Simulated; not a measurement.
Species: Pa XXXI. Configuration: [Kr] 4d10 4f14 5s1.

All-electron calculation, scalar-relativistic Kohn-Sham, PBE, spin-polarised, spherical densities, finite nucleus; open shells are filled with parallel spins first (spin-orbit coupling, left out, can overturn this in heavy ions); Fermi nuclear charge, rms radius 5.6995 fm. Program: a radial shooting solver on a logarithmic mesh with Libxc functionals.

Energy parts (hartree):
part                       energy
total                 -26787.0453
kinetic                31379.7573
electron-nucleus      -65719.2030
Hartree                 7982.4092
exchange-correlation    -430.0089

Orbitals (lengths in bohr, moments of r in powers of bohr):
| orbital | occ. | eigenvalue (hartree) | <r^2> |
|---|---|---|---|
| 1s up | 1 | -4180.841 | 0.0002701 |
| 1s down | 1 | -4180.825 | 0.0002701 |
| 2s up | 1 | -804.2226 | 0.004038 |
| 2s down | 1 | -804.2131 | 0.004038 |
| 2p up | 3 | -676.3796 | 0.003587 |
| 2p down | 3 | -676.3704 | 0.003587 |
| 3s up | 1 | -225.1004 | 0.02580 |
| 3s down | 1 | -225.0910 | 0.02580 |
| 3p up | 3 | -189.4512 | 0.02751 |
| 3p down | 3 | -189.4416 | 0.02751 |
| 3d up | 5 | -158.0026 | 0.02286 |
| 3d down | 5 | -157.9932 | 0.02286 |
| 4s up | 1 | -78.92118 | 0.1178 |
| 4s down | 1 | -78.90219 | 0.1177 |
| 4p up | 3 | -67.13075 | 0.1358 |
| 4p down | 3 | -67.10789 | 0.1357 |
| 4d up | 5 | -55.10261 | 0.1458 |
| 4d down | 5 | -55.07533 | 0.1455 |
| 4f up | 7 | -42.35945 | 0.1393 |
| 4f down | 7 | -42.33133 | 0.1390 |
| 5s up | 1 | -37.74533 | 0.4310 |
| 5s down | 0 | -37.64076 | 0.4307 |
| 5p up | 0 | -33.40913 | 0.5033 |
| 5p down | 0 | -33.30444 | 0.5030 |
| 6s up | 0 | -22.48198 | 1.158 |
| 6s down | 0 | -22.35997 | 1.160 |

The highest occupied level is 5s up at -1027.1 eV. Spin moment in Bohr magnetons: 1. The density falls to 0.001 e/bohr^3 at r = 1.28 bohr. For comparison, the ionisation energy in NIST's Atomic Spectra Database is 1060 eV (theoretical). In exact Kohn-Sham theory the highest level is minus the ionisation energy, but local and semilocal functionals leave it too shallow, through self-interaction and a potential that decays too fast; potentials with the right tail come closer. The electron density at the nucleus is 6.293e+06 e/bohr^3 (large components only). Summed over all electrons, <r^2> = 5.361 bohr^2, which gives a Langevin (diamagnetic) susceptibility term of -4.25 x 10^-6 cm^3/mol. The spin density at the nucleus is 8083 e/bohr^3 (1s 24, 2s 7, 3s 3, 4s -6, 5s 8054).

Cost: the calculation behind this took 0.24 s (wall time) on one thread (processor not recorded).
